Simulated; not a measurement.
The numbers below are computed, except where a source is named.
Rn IV, 83 electrons, occupied as [Hg] 6p3. Code: a radial shooting solver on a logarithmic mesh with Libxc functionals. Model: non-relativistic Kohn-Sham, PBEsol, spin-polarised, spherical densities, point nucleus; open shells are filled with parallel spins first (spin-orbit coupling, left out, can overturn this in heavy ions); relativity is left out, which matters for an element this heavy.

Unscreened Slater integrals over Kohn-Sham orbitals (hartree). They are taken over the spin-up orbitals. Empty in this configuration: 5f.

F0(6p,6p): 0.40695
F2(6p,6p): 0.22573
F0(6p,6s): 0.42847
G1(6p,6s): 0.29452
F0(6p,5d): 0.49581
F2(6p,5d): 0.15959
G1(6p,5d): 0.047627
G3(6p,5d): 0.045522
F0(6p,5p): 0.50528
F2(6p,5p): 0.13740
G0(6p,5p): 0.023907
G2(6p,5p): 0.032923
F0(6p,5f): 0.41608
F2(6p,5f): 0.20646
G2(6p,5f): 0.17030
G4(6p,5f): 0.12048
F0(6s,6s): 0.45540
F0(6s,5d): 0.54541
G2(6s,5d): 0.070522
F0(6s,5p): 0.55771
G1(6s,5p): 0.039860
F0(6s,5f): 0.44281
G3(6s,5f): 0.15581
F0(5d,5d): 0.84950
F2(5d,5d): 0.44991
F4(5d,5d): 0.30434
F0(5d,5p): 0.91035
F2(5d,5p): 0.47864
G1(5d,5p): 0.60357
G3(5d,5p): 0.37923
F0(5d,5f): 0.54991
F2(5d,5f): 0.21998
F4(5d,5f): 0.13073
G1(5d,5f): 0.23293
G3(5d,5f): 0.14073
G5(5d,5f): 0.099091
F0(5p,5p): 0.98866
F2(5p,5p): 0.53517
F0(5p,5f): 0.56485
F2(5p,5f): 0.19990
G2(5p,5f): 0.13680
G4(5p,5f): 0.091971
F0(5f,5f): 0.43499
F2(5f,5f): 0.21084
F4(5f,5f): 0.13420
F6(5f,5f): 0.097153

Derived for the open shells (J is the average intra-shell exchange parameter used in DFT+U). 6p: J = F2/5 = 0.04515 hartree.

Cost: the run behind this took 0.22 s on one thread of AMD EPYC 7R43. The host was shared, so the time is rough.
